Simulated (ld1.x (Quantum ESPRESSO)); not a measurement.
PBE TM semilocal dataset for bismuth, scalar-relativistic all-electron reference.

```json
{
 "Element": "Bi",
 "Generator": "ld1.x (Quantum ESPRESSO) 7.5",
 "Type": "norm-conserving Troullier–Martins (semilocal form)",
 "Functional": "PBE",
 "Relativity": "scalar-relativistic",
 "Frozen core": "[Xe] 4f14",
 "Valence charge": "15",
 "Reference configuration": "5d10 6s2 6p3",
 "Partial waves": "6p (bound): rc 1.75 bohr; 5d (bound): rc 1.25 bohr; 6s (bound): rc 1.95 bohr",
 "Local potential": "the s channel",
 "Core correction": "a·sin(br)/r model core, default radius (core density twice the valence density)"
}
```

Does the generator finish with these settings?

Yes, a potential is produced and its reference levels are reproduced.

Estimate the cutoffs (Ry, on a coarse ladder) from which the occupation-weighted sum of valence levels, in a spherical-Bessel basis at the reference potential, stays within 10 and 1 mRy of its value at 400 Ry.

90 Ry and 120 Ry.

Tests: 5d10 6s2 6p2; 5d10 6s2 6p1; 5d10 6s2 6p0; 5d10 6s1 6p4; 5d10 6s1 6p0; 5d9 6s2 6p4; 5d10 6s1 6p3. Which has the largest error in its energy relative to the reference configuration, and how large is it?

5d10 6s1 6p0, with -54 meV (all-electron minus pseudo) on +91.91 eV.

Run time: the calculation behind this took 1.6 s of wall time on one thread (processor not recorded).
